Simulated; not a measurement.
Two isomers of C2H6BN: A = `CB1CN1`, B = `BCC=N`.

Computed with an electronic-structure code on PBE0-D4/def2-TZVP structures; ΔE is electronic, products minus reactants. CBS: MP2 limit from def2 TZ/QZ plus the TZ coupled-cluster correction, frozen cores. DFT in def2-TZVPP. B3LYP here is the variant with VWN-RPA as its local correlation; programs differ in this. Each species was taken in one conformer, which may not be the lowest.

(1) Which is lower in electronic energy at CCSD(T)/CBS, and by how much? (Best estimate.)

(2) Give E(B) − E(A) in kcal/mol with BLYP-D4, PBE0-D4, MP2/def2-TZVPP, B3LYP-D4, B2PLYP, CCSD(T)/def2-SVP, r2SCAN-D4. (Estimate.)

(3) Does the order hold for the free energy at 298.15 K (harmonic terms from PBE0-D4)? (Best estimate.)

Largest T1 diagnostic: 0.012.

Results:

(1) The calculation gave: A, by 20.6 kcal/mol.

(2) The calculation gave: BLYP-D4 19.0, PBE0-D4 24.8, MP2/def2-TZVPP 22.7, B3LYP-D4 20.3, B2PLYP 20.7, CCSD(T)/def2-SVP 22.0, r2SCAN-D4 23.2. None reverses the order clearly.

(3) Computed: Yes: G(B) − G(A) = +18.8 kcal/mol, for one conformer each.

From r2SCAN to r2SCAN0 (25 % exact exchange), in def2-TZVPP and without D4, E(B) − E(A) moves by +1.1 kcal/mol. At CCSD(T), def2-SVP lies +1.3 kcal/mol from the extrapolated value and def2-TZVPP −1.0 kcal/mol.

Wall times of runs on species here (10 atoms): BLYP-D4/def2-TZVPP single point (2 runs), 2.4 s each; CCSD(T)/def2-SVP single point (2 runs), 3.4 to 4.1 s each; PBE0-D4/def2-TZVP relaxation (2 runs), 21 to 67 s each; PBE0-D4/def2-TZVP vibrational analysis (2 runs), 2 to 2.1 min each. They ran on 2 threads of Arm Neoverse V1. The hosts were shared with other jobs. The program was a development build.
